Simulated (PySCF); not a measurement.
**Basis-set dependence of the ionisation energy of Ra**

Ra [Rn] 7s2 (1S) → Ra⁺ [Rn] 7s1 (2S). All values are computed (PySCF 2.14, energy differences of UHF-based or UKS calculations, no spin-orbit coupling). Values in eV.

```csv
basis,Hamiltonian,functions,UHF,r2SCAN,PBE0,MP2 (valence),CCSD(T) (valence)
aug-cc-pVDZ-X2C,spin-free X2C,70,4.332,5.000,5.211,4.698,4.891
ANO-RCC-VTZP,spin-free X2C,97,4.329,4.988,5.187,4.736,4.901
aug-cc-pVTZ-X2C,spin-free X2C,100,4.329,4.977,5.179,4.753,4.904
aug-cc-pwCVTZ-X2C,spin-free X2C,125,4.327,n/a,n/a,4.763,4.905
"aug-cc-pwCVTZ-X2C with one added diffuse shell each of s, p, d, f type",spin-free X2C,141,4.327,n/a,n/a,4.763,4.905
```

Frozen in the all-electron rows: valence: [Rn].

Reference for a calculation without spin-orbit coupling: 5.278 eV (measured, between term centres; NIST).
